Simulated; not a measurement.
The numbers below are computed, except where a source is named.
Rh V, 41 electrons, occupied as [Ar] 3d10 4s1 4p6 4d5 4f1 (not the ground configuration). Level of theory: Dirac Kohn-Sham, PW91, spin-unpolarised, spherical densities, finite nucleus; open shells fill j = l - 1/2 first; Fermi nuclear charge, rms radius 4.4945 fm (a radial shooting solver on a logarithmic mesh with Libxc functionals).

Radial electron density D(r) = 4 pi r^2 rho(r):

| r (bohr) | D(r) (e/bohr) |
|---|---|
| 0.002272 | 4.489 |
| 0.00303 | 7.224 |
| 0.004042 | 11.36 |
| 0.005348 | 17.15 |
| 0.007132 | 25.17 |
| 0.009513 | 35.05 |
| 0.01259 | 45.26 |
| 0.01679 | 53.98 |
| 0.02239 | 57.82 |
| 0.02963 | 55.58 |
| 0.03951 | 50.51 |
| 0.0527 | 50.63 |
| 0.06973 | 60.17 |
| 0.093 | 70.91 |
| 0.124 | 66.85 |
| 0.1641 | 51.67 |
| 0.2189 | 47.75 |
| 0.292 | 56.00 |
| 0.3863 | 48.27 |
| 0.5152 | 25.05 |
| 0.6872 | 14.03 |
| 0.9166 | 14.45 |
| 1.213 | 10.79 |
| 1.617 | 4.530 |
| 2.157 | 1.280 |
| 2.854 | 0.4082 |
| 3.807 | 0.1525 |
| 5.078 | 0.03672 |
| 6.719 | 0.003459 |

D(r) has 4 maxima, at r = 0.0231, 0.101, 0.309, 0.902 bohr, and minima at 0.0460, 0.200, 0.727 bohr, inside which lie 2.06, 11.17, 29.20 electrons.

Timing: the calculation behind this took 0.15 s of wall time on one thread (processor not recorded).
